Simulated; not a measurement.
This singlet lies 1.20 eV below the relaxed triplet at the level frozen-core CCSD(T)/cc-pVTZ.

Calculation: PBE0-D3(BJ)/def2-TZVP. No frequencies were computed at this level.

Input:
```yaml
crystal:
  periodic: [false, false, false]
  atoms:
    - { symbol: O, position_ang: [-1.676896, 0.559821, -1.403181] }
    - { symbol: C, position_ang: [-1.006106, 0.163759, -0.47604] }
    - { symbol: Si, position_ang: [0.319846, -1.246546, -0.596513] }
    - { symbol: O, position_ang: [1.73524, -0.466896, -0.497917] }
    - { symbol: H, position_ang: [-1.278514, 0.512716, 0.557685] }
    - { symbol: H, position_ang: [1.90642, 0.47714, -0.46959] }
basis:
  gaussian: { orbitals: def2-tzvp }
hamiltonian:
  xc: pbe0
  dispersion: d3bj
relax:
  max_steps: 150
```

Output:

```
[...]
838 factors; their error is unknown
mean field evaluation 1: about -13025.5005 eV, gradient 6.7e1 eV
mean field evaluation 2: about -12986.6870 eV, gradient 1.4e2 eV
mean field evaluation 4: about -13033.3592 eV, gradient 9.2e0 eV
mean field evaluation 8: about -13033.5208 eV, gradient 9.5e-2 eV
mean field evaluation 16: about -13033.5615 eV, gradient 1.2e-4 eV
mean field -13033.56150834 eV, -478.9745509660 hartree, gradient 3.7e-5 eV, S^2 0.000000; 0 other end points of the search recorded, 0 dependent functions left out
reference -13033.56153275 eV, -478.9745518631 hartree; 19, 19 occupied and 123, 123 virtual orbitals, 838 factors
relax step   1: F+E_penalty+E_count = -13033.65713206 eV  Δ(F+E_penalty+E_count) = +0.000e0 eV  max|allowed force component| = 7.517e-1 eV/Å  Δτ_max = 0.0000 Å  (30 SCF iters, accepted)
these checks for a lower state are left out or cut short: starts, cluster_reference, orbital_swaps, neighbouring_geometries, increment
838 factors; their error is unknown
mean field -13033.55995501 eV, -478.9744938824 hartree, gradient 1.4e-5 eV, S^2 0.000000; 0 other end points of the search recorded, 0 dependent functions left out
reference -13033.55997982 eV, -478.9744947943 hartree; 19, 19 occupied and 123, 123 virtual orbitals, 838 factors
relax step   2: F+E_penalty+E_count = -13033.65664265 eV  Δ(F+E_penalty+E_count) = +4.894e-4 eV  max|allowed force component| = 1.691e0 eV/Å  Δτ_max = 0.1389 Å  (39 SCF iters, rejected (line search))
these checks for a lower state are left out or cut short: starts, cluster_reference, orbital_swaps, neighbouring_geometries, increment
838 factors; their error is unknown
mean field evaluation 32: about -13033.5971 eV, gradient 1.1e-5 eV
mean field -13033.59710744 eV, -478.9758592089 hartree, gradient 1.1e-5 eV, S^2 0.000000; 0 other end points of the search recorded, 0 dependent functions left out
reference -13033.59713205 eV, -478.9758601133 hartree; 19, 19 occupied and 123, 123 virtual orbitals, 838 factors
relax step   3: F+E_penalty+E_count = -13033.69321798 eV  Δ(F+E_penalty+E_count) = -3.609e-2 eV  max|allowed force component| = 5.637e-1 eV/Å  Δτ_max = 0.0679 Å  (35 SCF iters, accepted)
these checks for a lower state are left out or cut short: starts, cluster_reference, orbital_swaps, neighbouring_geometries, increment
838 factors; their error is unknown
mean field -13033.62375847 eV, -478.9768386161 hartree, gradient 1.9e-5 eV, S^2 0.000000; 0 other end points of the search recorded, 0 dependent functions left out
reference -13033.62378318 eV, -478.9768395245 hartree; 19, 19 occupied and 123, 123 virtual orbitals, 838 factors
relax step   4: F+E_penalty+E_count = -13033.72075976 eV  Δ(F+E_penalty+E_count) = -2.754e-2 eV  max|allowed force component| = 3.936e-1 eV/Å  Δτ_max = 0.1000 Å  (33 SCF iters, accepted)
these checks for a lower state are left out or cut short: starts, cluster_reference, orbital_swaps, neighbouring_geometries, increment
838 factors; their error is unknown
mean field -13033.63741133 eV, -478.9773403496 hartree, gradient 1.5e-5 eV, S^2 0.000000; 0 other end points of the search recorded, 0 dependent functions left out
reference -13033.63743612 eV, -478.9773412605 hartree; 19, 19 occupied and 123, 123 virtual orbitals, 838 factors
relax step   5: F+E_penalty+E_count = -13033.73495028 eV  Δ(F+E_penalty+E_count) = -1.419e-2 eV  max|allowed force component| = 3.244e-1 eV/Å  Δτ_max = 0.0665 Å  (34 SCF iters, accepted)
these checks for a lower state are left out or cut short: starts, cluster_reference, orbital_swaps, neighbouring_geometries, increment
838 factors; their error is unknown
mean field -13033.65636551 eV, -478.9780369029 hartree, gradient 1.7e-5 eV, S^2 0.000000; 0 other end points of the search recorded, 0 dependent functions left out
reference -13033.65639026 eV, -478.9780378125 hartree; 19, 19 occupied and 123, 123 virtual orbitals, 838 factors
relax step   6: F+E_penalty+E_count = -13033.75405975 eV  Δ(F+E_penalty+E_count) = -1.911e-2 eV  max|allowed force component| = 2.190e-1 eV/Å  Δτ_max = 0.0411 Å  (33 SCF iters, accepted)
these checks for a lower state are left out or cut short: starts, cluster_reference, orbital_swaps, neighbouring_geometries, increment
838 factors; their error is unknown
mean field -13033.66712917 eV, -478.9784324600 hartree, gradient 9.0e-6 eV, S^2 0.000000; 0 other end points of the search recorded, 0 dependent functions left out
reference -13033.66715404 eV, -478.9784333740 hartree; 19, 19 occupied and 123, 123 virtual orbitals, 838 factors
relax step   7: F+E_penalty+E_count = -13033.76471273 eV  Δ(F+E_penalty+E_count) = -1.065e-2 eV  max|allowed force component| = 3.985e-1 eV/Å  Δτ_max = 0.0651 Å  (34 SCF iters, accepted)
these checks for a lower state are left out or cut short: starts, cluster_reference, orbital_swaps, neighbouring_geometries, increment
838 factors; their error is unknown
mean field evaluation 64: about -13033.6754 eV, gradient 3.4e-1 eV
mean field -13033.67562213 eV, -478.9787445705 hartree, gradient 2.2e-5 eV, S^2 0.000000; 0 other end points of the search recorded, 0 dependent functions left out
reference -13033.67564724 eV, -478.9787454934 hartree; 19, 19 occupied and 123, 123 virtual orbitals, 838 factors
relax step   8: F+E_penalty+E_count = -13033.77326589 eV  Δ(F+E_penalty+E_count) = -8.553e-3 eV  max|allowed force component| = 3.094e-1 eV/Å  Δτ_max = 0.0450 Å  (33 SCF iters, accepted)
these checks for a lower state are left out or cut short: starts, cluster_reference, orbital_swaps, neighbouring_geometries, increment
838 factors; their error is unknown
mean field -13033.68197257 eV, -478.9789779449 hartree, gradient 1.4e-5 eV, S^2 0.000000; 0 other end points of the search recorded, 0 dependent functions left out
reference -13033.68199790 eV, -478.9789788757 hartree; 19, 19 occupied and 123, 123 virtual orbitals, 838 factors
relax step   9: F+E_penalty+E_count = -13033.77867999 eV  Δ(F+E_penalty+E_count) = -5.414e-3 eV  max|allowed force component| = 1.585e0 eV/Å  Δτ_max = 0.1988 Å  (39 SCF iters, accepted)
these checks for a lower state are left out or cut short: starts, cluster_reference, orbital_swaps, neighbouring_geometries, increment
838 factors; their error is unknown
mean field -13033.70229587 eV, -478.9797248125 hartree, gradient 9.6e-6 eV, S^2 0.000000; 0 other end points of the search recorded, 0 dependent functions left out
reference -13033.70232145 eV, -478.9797257525 hartree; 19, 19 occupied and 123, 123 virtual orbitals, 838 factors
relax step  10: F+E_penalty+E_count = -13033.79862851 eV  Δ(F+E_penalty+E_count) = -1.995e-2 eV  max|allowed force component| = 9.721e-1 eV/Å  Δτ_max = 0.0583 Å  (33 SCF iters, accepted)
these checks for a lower state are left out or cut short: starts, cluster_reference, orbital_swaps, neighbouring_geometries, increment
838 factors; their error is unknown
mean field -13033.71565628 eV, -478.9802157983 hartree, gradient 1.4e-5 eV, S^2 0.000000; 0 other end points of the search recorded, 0 dependent functions left out
reference -13033.71568179 eV, -478.9802167360 hartree; 19, 19 occupied and 123, 123 virtual orbitals, 838 factors
relax step  11: F+E_penalty+E_count = -13033.81190567 eV  Δ(F+E_penalty+E_count) = -1.328e-2 eV  max|allowed force component| = 4.833e-1 eV/Å  Δτ_max = 0.0220 Å  (34 SCF iters, accepted)
these checks for a lower state are left out or cut short: starts, cluster_reference, orbital_swaps, neighbouring_geometries, increment
838 factors; their error is unknown
mean field evaluation 96: about -13033.7192 eV, gradient 1.3e-5 eV
mean field -13033.71923490 eV, -478.9803473103 hartree, gradient 1.3e-5 eV, S^2 0.000000; 0 other end points of the search recorded, 0 dependent functions left out
reference -13033.71926039 eV, -478.9803482470 hartree; 19, 19 occupied and 123, 123 virtual orbitals, 838 factors
relax step  12: F+E_penalty+E_count = -13033.81492909 eV  Δ(F+E_penalty+E_count) = -3.023e-3 eV  max|allowed force component| = 2.245e-1 eV/Å  Δτ_max = 0.0207 Å  (34 SCF iters, accepted)
these checks for a lower state are left out or cut short: starts, cluster_reference, orbital_swaps, neighbouring_geometries, increment
838 factors; their error is unknown
mean field -13033.72112634 eV, -478.9804168194 hartree, gradient 1.3e-5 eV, S^2 0.000000; 0 other end points of the search recorded, 0 dependent functions left out
reference -13033.72115182 eV, -478.9804177560 hartree; 19, 19 occupied and 123, 123 virtual orbitals, 838 factors
relax step  13: F+E_penalty+E_count = -13033.81658635 eV  Δ(F+E_penalty+E_count) = -1.657e-3 eV  max|allowed force component| = 1.580e-1 eV/Å  Δτ_max = 0.0181 Å  (34 SCF iters, accepted)
these checks for a lower state are left out or cut short: starts, cluster_reference, orbital_swaps, neighbouring_geometries, increment
838 factors; their error is unknown
mean field -13033.72179599 eV, -478.9804414288 hartree, gradient 1.3e-5 eV, S^2 0.000000; 0 other end points of the search recorded, 0 dependent functions left out
reference -13033.72182148 eV, -478.9804423653 hartree; 19, 19 occupied and 123, 123 virtual orbitals, 838 factors
relax step  14: F+E_penalty+E_count = -13033.81712518 eV  Δ(F+E_penalty+E_count) = -5.388e-4 eV  max|allowed force component| = 7.174e-2 eV/Å  Δτ_max = 0.0058 Å  (35 SCF iters, accepted)
these checks for a lower state are left out or cut short: starts, cluster_reference, orbital_swaps, neighbouring_geometries, increment
838 factors; their error is unknown
mean field -13033.72236526 eV, -478.9804623491 hartree, gradient 1.4e-5 eV, S^2 0.000000; 0 other end points of the search recorded, 0 dependent functions left out
reference -13033.72239073 eV, -478.9804632851 hartree; 19, 19 occupied and 123, 123 virtual orbitals, 838 factors
relax step  15: F+E_penalty+E_count = -13033.81744183 eV  Δ(F+E_penalty+E_count) = -3.166e-4 eV  max|allowed force component| = 2.595e-2 eV/Å  Δτ_max = 0.0087 Å  (34 SCF iters, accepted)
these checks for a lower state are left out or cut short: starts, cluster_reference, orbital_swaps, neighbouring_geometries, increment
838 factors; their error is unknown
mean field -13033.72252497 eV, -478.9804682182 hartree, gradient 1.4e-5 eV, S^2 0.000000; 0 other end points of the search recorded, 0 dependent functions left out
reference -13033.72255042 eV, -478.9804691534 hartree; 19, 19 occupied and 123, 123 virtual orbitals, 838 factors
relax step  16: F+E_penalty+E_count = -13033.81751071 eV  Δ(F+E_penalty+E_count) = -6.889e-5 eV  max|allowed force component| = 1.842e-2 eV/Å  Δτ_max = 0.0079 Å  (33 SCF iters, accepted)
these checks for a lower state are left out or cut short: starts, cluster_reference, orbital_swaps, neighbouring_geometries, increment
838 factors; their error is unknown
mean field evaluation 128: about -13033.7225 eV, gradient 3.6e-1 eV
mean field -13033.72264274 eV, -478.9804725461 hartree, gradient 1.4e-5 eV, S^2 0.000000; 0 other end points of the search recorded, 0 dependent functions left out
reference -13033.72266818 eV, -478.9804734812 hartree; 19, 19 occupied and 123, 123 virtual orbitals, 838 factors
relax step  17: F+E_penalty+E_count = -13033.81756464 eV  Δ(F+E_penalty+E_count) = -5.393e-5 eV  max|allowed force component| = 1.324e-2 eV/Å  Δτ_max = 0.0048 Å  (34 SCF iters, accepted)
these checks for a lower state are left out or cut short: starts, cluster_reference, orbital_swaps, neighbouring_geometries, increment
838 factors; their error is unknown
mean field -13033.72266786 eV, -478.9804734694 hartree, gradient 1.4e-5 eV, S^2 0.000000; 0 other end points of the search recorded, 0 dependent functions left out
reference -13033.72269330 eV, -478.9804744043 hartree; 19, 19 occupied and 123, 123 virtual orbitals, 838 factors
relax step  18: F+E_penalty+E_count = -13033.81757818 eV  Δ(F+E_penalty+E_count) = -1.354e-5 eV  max|allowed force component| = 1.023e-2 eV/Å  Δτ_max = 0.0021 Å  (36 SCF iters, accepted)
these checks for a lower state are left out or cut short: starts, cluster_reference, orbital_swaps, neighbouring_geometries, increment
838 factors; their error is unknown
mean field -13033.72267653 eV, -478.9804737879 hartree, gradient 1.4e-5 eV, S^2 0.000000; 0 other end points of the search recorded, 0 dependent functions left out
reference -13033.72270197 eV, -478.9804747228 hartree; 19, 19 occupied and 123, 123 virtual orbitals, 838 factors
relax step  19: F+E_penalty+E_count = -13033.81758369 eV  Δ(F+E_penalty+E_count) = -5.513e-6 eV  max|allowed force component| = 4.181e-3 eV/Å  Δτ_max = 0.0012 Å  (34 SCF iters, accepted)
838 factors; their error is unknown
mean field evaluation 160: about -13033.6829 eV, gradient 1.2e-1 eV
mean field -13033.72267653 eV, -478.9804737879 hartree, gradient 1.4e-5 eV, S^2 0.000000; 1 other end points of the search recorded, 0 dependent functions left out
reference -13033.72270197 eV, -478.9804747228 hartree; 19, 19 occupied and 123, 123 virtual orbitals, 838 factors
Total energy: -13033.81760914 eV, -478.9839624968 hartree
Atom 0 at    -1.165471     0.321071    -1.375287 Å, force     0.000483    -0.001212     0.002176 eV/Å
Atom 1 at    -0.972822     0.123995    -0.175729 Å, force    -0.000568     0.004181    -0.000917 eV/Å
Atom 2 at     0.228098    -1.247501    -0.769679 Å, force    -0.000005    -0.001647    -0.000804 eV/Å
Atom 3 at     1.661213    -0.415113    -0.750795 Å, force     0.002199     0.000905    -0.000051 eV/Å
Atom 4 at    -1.498143     0.750493     0.570115 Å, force    -0.000751    -0.001047    -0.000154 eV/Å
Atom 5 at     1.747115     0.467049    -0.384181 Å, force    -0.001358    -0.001180    -0.000250 eV/Å
Dipole moment:    -0.085578     0.369886     0.497906 e Å
```

Cost: about 50 core-seconds (a rough figure).
